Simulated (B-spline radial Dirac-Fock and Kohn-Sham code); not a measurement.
**Auger parameter of lawrencium: the M5 level and its strongest M5-NN line**

The computed values come from a B-spline atomic structure program: Dirac-Fock (average of configuration) total-energy differences with a finite nucleus, the Breit interaction including its frequency dependence, and self-energy and vacuum-polarisation corrections. The modified Auger parameter α′ is the binding energy plus the kinetic energy of the Auger electron; it does not depend on the energy zero. For free ions it tends to fall with charge, since less charge screens the final holes.

| species | configuration | binding 3d5/2 (eV) | Auger line | kinetic (eV) | α′ (eV) |
| --- | --- | --- | --- | --- | --- |
| Lr | [Rn] 5f14 7s2 7p1 | 4886.9 | N6N7 J=6 | 3485.9 | 8372.8 |
| Lr | [Rn] 5f14 6d1 7s2 | 4883.7 | N6N7 J=6 | 3489.6 | 8373.3 |
| Lr | [Rn] 5f14 6d2 7p1 | 4884.3 | N6N7 J=6 | 3489.8 | 8374.0 |
| Lr | [Rn] 5f14 7s1 7p2 | 4888.7 | N6N7 J=6 | 3484.2 | 8372.9 |
| Lr⁺ | [Rn] 5f14 7s2 | 4893.1 | N6N7 J=6 | 3478.4 | 8371.5 |
| Lr²⁺ | [Rn] 5f14 7s1 | 4901.9 | N6N7 J=6 | 3468.5 | 8370.5 |
| Lr³⁺ | [Rn] 5f14 | 4911.6 | N6N7 J=6 | 3458.0 | 8369.6 |
| Lr³⁺ (Watson 1.8 Å) | [Rn] 5f14 | 4887.6 | N6N7 J=6 | 3482.0 | 8369.6 |
